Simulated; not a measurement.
trans-[Ni(H2O)2(en)2]2+ (C₄H₂₀N₄NiO₂²⁺). Total charge 2; triplet. Geometry r2SCAN-D4/def2-SVP, basis def2-TZVP.

```json
{"run": "A", "HOMO (eV)": "-16.49", "LUMO (eV)": "-6.31"}
{"run": "B", "HOMO (eV)": "-12.05", "LUMO (eV)": "-11.04"}
{"run": "C", "HOMO (eV)": "-12.65", "LUMO (eV)": "-10.20"}
{"run": "D", "HOMO (eV)": "-14.19", "LUMO (eV)": "-8.60"}
```

Single mean-field runs in def2-TZVP are fitted with def2-universal-jkfit.

HOMO and LUMO are taken over both spins.

**Question.** The runs used PBE, PBE0, r2SCAN, ωB97M-V. Estimate which is which.

**Answer.** A ωB97M-V (range-separated); B PBE (0 % exact exchange); C r2SCAN (0 % exact exchange); D PBE0 (25 % exact exchange). Exact exchange lowers occupied and raises empty levels; among semilocal functionals meta-GGAs tend to open the gap a little, and such runs are hard to tell apart. The gap grows from 1.01 eV (PBE) to 10.18 eV (ωB97M-V).

Time and hardware: 4 timed runs behind this (inputs of 31 atoms) took 3.4 to 6.5 s of wall time each, on one NVIDIA H100 GPU, with 2 threads of AMD EPYC 7R13. The hosts and some GPUs were shared with other jobs. The program was a development build.
